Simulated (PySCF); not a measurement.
Ranking problems on computed properties.

Each SMILES stands for a single optimised conformer of the isolated species, non-relativistic unless stated; the electronic structure was computed with PySCF and density fitting.

Dipoles, sizes and rotational constants follow the conformer. The torsions of the flexible species, by atom-mapped SMILES:
- `[F:1][SiH:2]/[N:3]=[CH:4]\[C:5]([F:6])([F:7])[F:8]`: F1–Si2–N3–C4 180°, N3–C4–C5–F6 180°
- `[H]/[N:8]=[C:7]/[CH2:6][CH2:5][C:2](=[CH2:1])[C:3]#[N:4]`: C1–C2–C5–C6 109°, C2–C5–C6–C7 -64°, C5–C6–C7–N8 159°
- `[CH2:1]=[C:2][O:3][CH2:4][CH:5]=[CH2:6]`: C1–C2–O3–C4 25°, C2–O3–C4–C5 -177°, O3–C4–C5–C6 -116°
- `[CH2:1][C:2](=[O:3])[CH:4]1[CH2:5][CH2:6]1`: C1–C2–C4–C5 146°
- `[CH3:1][O:2][CH2:3][C:4]1[CH:5]=[CH:6]1`: C1–O2–C3–C4 -76°, O2–C3–C4–C5 -28°
- `[CH3:1][O:2][CH:3][CH:4]1[CH:5]=[CH:6]1`: C1–O2–C3–C4 178°, O2–C3–C4–C5 -151°
- `[CH2:1]/[CH:2]=[CH:3]\[CH2:4][OH:5]`: C2–C3–C4–O5 -178°, H–O5–C4–C3 53°
- `[CH2:1]=[CH:2][C@H:3]([CH3:4])[O-:5]`: C1–C2–C3–C4 -131°

The conformers of `[H]/N=C1\C[C@@H]2[C]=N[C@H]1C2` [doublet state] aren't listed.

Task: Rank by isotropic g value, lowest first (unrestricted B3LYP/pcH-1, mean-field spin–orbit at GFN2-xTB geometries).
A. `CO[CH]C1C=C1` [radical]
B. `[H]/N=C1\C[C@@H]2[C]=N[C@H]1C2` [radical]
C. `COC[C]1C=C1` [radical]
D. `[H]/N=[C]/CCC(=C)C#N` [radical]
E. `F[SiH]/N=C\C(F)(F)F` [radical]
F. `C=[C]OCC=C` [radical]
G. `C1(CC1)C(=O)[CH2]` [radical]

Result: D (2.00134), B (2.00205), F (2.00228), C (2.00260), E (2.00279), A (2.00306), G (2.00498).

Task: By how much do the two ends of that ranking differ?

Result: By 0.00364, between `[CH2]C(=O)C1CC1` [doublet state] and `[H]/N=[C]/CCC(=C)C#N` [doublet state].

Task: Rank by smallest rotational constant, highest first (GFN2-xTB).
A. `O([C]=C)CC=C` [radical]
B. `CO[CH]C1C=C1` [radical]
C. `[CH2]/C=C\CO` [radical]
D. `C=C[C@H](C)[O-]`
E. `[H]/N=C1/C[N][C@H]1C#CC` [radical]

Result: D (2.949 GHz), C (2.288 GHz), B (1.670 GHz), A (1.550 GHz), E (0.978 GHz).

Time and hardware: 10 timed runs behind this (inputs of 10 to 15 atoms) took 18 s to 1.7 min of wall time each (median 36 s), on one thread of various AMD EPYC, Arm Neoverse and Intel Xeon processors. The hosts were shared with other jobs, which can slow a run.
